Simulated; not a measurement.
The numbers below are computed, except where a source is named.
Ionisation ladder of boron, from B to B4+. Each ion is in the ground configuration listed by NIST, and IE = E(next ion) - E(this ion), with E = 0 for the bare nucleus. Code: a radial shooting solver on a logarithmic mesh with Libxc functionals. Model: scalar-relativistic Kohn-Sham, LDA (Slater exchange, Perdew-Wang correlation), spin-unpolarised, spherical densities, finite nucleus; Fermi nuclear charge, rms radius 2.406 fm.

species	configuration	IE, Delta-SCF (eV)	<r> HOMO (bohr)	IE, NIST (eV)	kind	error (eV)
B	[He] 2s2 2p1	8.321	2.29	8.298	exp.	+0.023
B+	[He] 2s2	25.298	1.79	25.155	exp.	+0.143
B2+	[He] 2s1	37.172	1.65	37.931	exp.	-0.759
B3+	[He]	262.89	0.328	259.37	theory	+3.5
B4+	1s1	328.94	0.307	340.23	theory	-11.3

Reference values: NIST Atomic Spectra Database (exp. = measured, semi-emp. = semi-empirical, theory = theoretical value adopted there). The ionisation energy per charge of the ion left behind rises most, in proportion, at B3+ ([He]), from 12.391 to 65.722 eV. Against the entries that are not theoretical the mean signed error is -0.4 % and the largest -2.0 %. Spin polarisation and multiplet splitting are left out, so open shells lie too high by an amount that depends on their filling.

Beside tabulated values, note that spin-unpolarised runs miss the spin-polarisation part of the exchange energy of open shells.

Run times: 5 timed runs behind this took 0.03 to 5.2 s of wall time each (median 0.04 s), on one thread (processor not recorded).
